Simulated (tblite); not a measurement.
Level: GFN2-xTB in tblite, geometry and Hessian alike; calculated harmonic values, unscaled, isolated species. Against measured fundamentals such values can be off by several per cent, at times by over 20. Modes of hydrogen on silicon and sulfur can be 10 to 20 % off. One conformer each. Thermal functions are those of the rigid rotor and harmonic oscillator, without mixing of conformers.

Task: Order these by their heat capacity Cp at 200 K, highest first (J/(mol K)).
A. `S[C@@H](C)C[SiH2][SiH2]CF`
B. `C#C[C@@H](C#N)CCN[SiH3]`
C. `FC(F)(F)/C=P\N([SiH3])[SiH3]`
D. `CC(C)C[C@H](C)C(=O)Cl`
E. `Cc1cc(=O)cco1`
F. `CCn1cc(C)[n+](C)n1`

Result: A (155.1), C (148.4), B (136.7), D (133.4), F (117.7), E (86.0).

| SMILES | atoms | mass (u) | symmetry number | modes under 300 cm⁻¹ | ZPE (kJ/mol) | S translation (J/(mol K)) | S rotation | S vibration | S | Cp |
| --- | --- | --- | --- | --- | --- | --- | --- | --- | --- | --- |
| C[C@H](S)C[SiH2][SiH2]CF | 21 | 168.03 | 1 | 11 | 402.2 | 164.5 | 122.8 | 125.7 | 413.0 | 155.1 |
| FC(F)(F)/C=P\N([SiH3])[SiH3] | 16 | 188.98 | 1 | 10 | 220.9 | 165.9 | 122.9 | 111.1 | 399.9 | 148.4 |
| C#C[C@@H](C#N)CCN[SiH3] | 19 | 138.06 | 1 | 8 | 368.6 | 162.0 | 121.3 | 107.0 | 390.3 | 136.7 |
| CC(C)C[C@H](C)C(=O)Cl | 22 | 148.07 | 1 | 9 | 490.5 | 162.9 | 120.2 | 101.2 | 384.2 | 133.4 |
| CCn1cc(C)[n+](C)n1 | 21 | 126.10 | 1 | 9 | 471.6 | 160.9 | 116.1 | 79.6 | 356.6 | 117.7 |
| Cc1cc(=O)cco1 | 14 | 110.04 | 1 | 4 | 275.0 | 159.2 | 111.9 | 40.6 | 311.6 | 86.0 |

Entropies and Cp are for 200 K and 1 bar.

Timing: 4 of the runs behind this (GFN2-xTB harmonic vibrations; inputs of 16 to 21 atoms) needed 0.65 to 1.5 s of wall time each, on one thread of various Arm Neoverse and Intel Xeon processors. The hosts were shared with other jobs.
